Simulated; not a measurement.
Reactions of `CO[Si](O)(Cl)Cl`.

Program: an electronic-structure code. Geometries: PBE0-D4/def2-TZVP. ΔE: electronic, gas phase. CCSD(T)/CBS adds triple-zeta CCSD(T) − MP2 to the extrapolated MP2 energy (def2 sets, frozen cores). This one scheme is used for every species, atoms too. Functionals use def2-TZVPP. Open shells (•) are unrestricted, without spin–orbit coupling. Spin–orbit coupling would lower the free atoms: a little for Cl. Elements past krypton have def2 core potentials. For Cd, Ge outer-core shells are correlated without core-valence functions, so the limit isn't a true one: a few kJ/mol of doubt a bond, and 10 to 20 or more in all where bonds break to atoms. Scalar relativity is left out up to krypton. One conformer a species, not always the lowest.

```json
{"reaction": "`CO[Si](O)(Cl)Cl` + `O[SiH3]` → `O[Si](Cl)(Cl)O[SiH3]` + CH₃OH", "CCSD(T)/CBS(def2) (kcal/mol)": "?"}
{"reaction": "`CO[Si](O)(Cl)Cl` + `COCF` → `CO[Si](F)(Cl)Cl` + `COCO`", "CCSD(T)/CBS(def2) (kcal/mol)": "?"}
{"reaction": "`CO[Si](O)(Cl)Cl` + CH₄ → `CO[Si](C)(O)Cl` + HCl", "CCSD(T)/CBS(def2) (kcal/mol)": "22.4"}
{"reaction": "`CO[Si](O)(Cl)Cl` → Cl• + `CO[Si](O)Cl`•", "CCSD(T)/CBS(def2) (kcal/mol)": "119.0"}
{"reaction": "`CO[Si](O)(Cl)Cl` + HCl → `O[Si](Cl)(Cl)Cl` + CH₃OH", "CCSD(T)/CBS(def2) (kcal/mol)": "5.7"}
{"reaction": "`CO[Si](O)(Cl)Cl` + `[NH2][GeH]` → `CO[SiH](Cl)Cl` + `[NH2][Ge][OH]`", "CCSD(T)/CBS(def2) (kcal/mol)": "5.7"}
{"reaction": "`CO[Si](O)(Cl)Cl` + SiH₄ → `CO[Si](O)([SiH3])Cl` + HCl", "CCSD(T)/CBS(def2) (kcal/mol)": "?"}
{"reaction": "`CO[Si](O)(Cl)Cl` + `CNC` → `CO[Si](Cl)(Cl)N(C)C` + H₂O", "CCSD(T)/CBS(def2) (kcal/mol)": "8.0"}
{"reaction": "`CO[Si](O)(Cl)Cl` + `C[S][Cd][N](C)C` → `CO[Si](Cl)(Cl)N(C)C` + `C[S][Cd][OH]`", "CCSD(T)/CBS(def2) (kcal/mol)": "1.5"}
```

(1) Fill in the missing values. (Best estimate.)

Largest T1 diagnostic: 0.015, for `C[S][Cd][OH]`.

## Answers

(1) Computed: `CO[Si](O)(Cl)Cl` + `O[SiH3]` → `O[Si](Cl)(Cl)O[SiH3]` + CH₃OH: -3.8 kcal/mol; `CO[Si](O)(Cl)Cl` + `COCF` → `CO[Si](F)(Cl)Cl` + `COCO`: -7.6 kcal/mol; `CO[Si](O)(Cl)Cl` + SiH₄ → `CO[Si](O)([SiH3])Cl` + HCl: +25.6 kcal/mol.

Wall times of runs on species here (2 to 17 atoms): PBE0-D4/def2-TZVPP single point (22 runs), 0.2 to 8 s each on 2 to 4 threads, plus one NVIDIA H100 GPU for 6 of the runs; PBE0-D4/def2-TZVP vibrational analysis (15 runs), 0.8 s to 2.7 min each on 2 to 4 threads, plus one NVIDIA H100 GPU for one of the runs. They ran on various AMD EPYC and Arm Neoverse processors (where recorded). Some hosts and some GPUs were shared, so the times are rough. The program was a development build.
